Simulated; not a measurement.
Pu LXXX, 15 electrons, occupied as [Ne] 3s2 3p3 (the NIST ground configuration).

All-electron calculation, Dirac Kohn-Sham, BLYP, spin-unpolarised, spherical densities, finite nucleus; open shells fill j = l - 1/2 first; Fermi nuclear charge, rms radius 5.8948 fm. Program: a radial shooting solver on a logarithmic mesh with Libxc functionals.

Energy parts (eV):
| part | energy |
|---|---|
| total | -580934.27 |
| kinetic | 762786.47 |
| electron-nucleus | -1383030.84 |
| Hartree | 45563.46 |
| exchange-correlation | -6253.37 |

Orbitals (lengths in bohr, moments of r in powers of bohr; r(max) is where P^2 peaks):
\begin{tabular}{lrrrrr}
orbital & occ. & eigenvalue (eV) & r(max) & <1/r> & <r^4> \\ \hline
1s1/2 & 2 & -129394.3 & 0.007816 & 127.3 & 1.746e-07 \\
2s1/2 & 2 & -30170.86 & 0.04677 & 32.69 & 0.00002235 \\
2p1/2 & 2 & -29486.91 & 0.03312 & 32.62 & 0.00001258 \\
2p3/2 & 4 & -25135.11 & 0.04217 & 23.63 & 0.00002415 \\
3s1/2 & 2 & -12096.78 & 0.1274 & 12.78 & 0.0006254 \\
3p1/2 & 2 & -11843.67 & 0.1171 & 12.69 & 0.0005075 \\
3p3/2 & 1 & -10661.95 & 0.1329 & 10.21 & 0.0007759 \\
3d3/2 & 0 & -10348.82 & 0.1003 & 10.06 & 0.0004391 \\
3d5/2 & 0 & -10092.82 & 0.1045 & 9.566 & 0.0004959 \\
4s1/2 & 0 & -6422.261 & 0.2555 & 6.534 & 0.007334 \\
\end{tabular}

The highest occupied level is 3p3/2 at -10661.9 eV. The density falls to 0.001 e/bohr^3 at r = 0.43 bohr. Summed over all electrons, <r^2> = 0.1262 bohr^2, which gives a Langevin (diamagnetic) susceptibility term of -0.1 x 10^-6 cm^3/mol. For comparison, the ionisation energy in NIST's Atomic Spectra Database is 10730 eV (theoretical). In exact Kohn-Sham theory the highest level is minus the ionisation energy; the functional's error, spin-orbit coupling or QED terms that a run lacks, the filling of open shells and the uncertainty of a tabulated value can all part the two.

Beside tabulated values, note that spin-unpolarised runs miss the spin-polarisation part of the exchange energy of open shells.

Timing: the run behind this needed 0.06 s of wall time on one thread (processor not recorded).
